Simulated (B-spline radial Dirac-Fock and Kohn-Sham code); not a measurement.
## EELS cross sections of the Hs P2 (6p1/2) edge

System: atomic hassium, [Rn] 5f14 6d6 7s2 (predicted ground configuration). These are calculated numbers from a radial atomic solver; the model is the first Born approximation with generalised oscillator strengths from a Dirac-Hartree-Slater potential (longitudinal and transverse terms; continuum final states only, so no white lines or fine structure). The edge is taken at 77.63 eV (orbital energy of the model).

Partial cross sections σ(β, Δ) in barn, integrated over a window Δ above the edge and up to the collection semi-angle β, for parallel illumination:

```
E₀ (kV)  β (mrad)  Δ = 25 eV  Δ = 50 eV  Δ = 100 eV  Δ = 200 eV  Δ = 300 eV
     60        10      35200      49400       58100       61300       61900
     60        20      44700      64800       78500       83900       84900
     60        50      50100      75700       98200      110000      113000
     80        50      41000      61900       80600       90600       93600
    100       100      35300      53400       69700       79100       82500
    120         5      20100      27900       32700       34500       34800
    120        10      25800      36700       43800       46500       47000
    120        20      30300      44800       55600       60200       61100
    120        50      31500      47400       61800       69800       72500
    200         5      17200      24100       28500       30100       30400
    200        10      21100      30500       36900       39400       39900
    200        20      23300      34800       44100       48500       49400
    200       100          ?          ?           ?           ?           ?
    300        10      18600      27200       33300       35900       36300
```

Problem. Give the row for 200 kV and 100 mrad.

Solution. 23600 b for 25 eV, 35500 b for 50 eV, 46100 b for 100 eV, 52200 b for 200 eV, 54300 b for 300 eV.
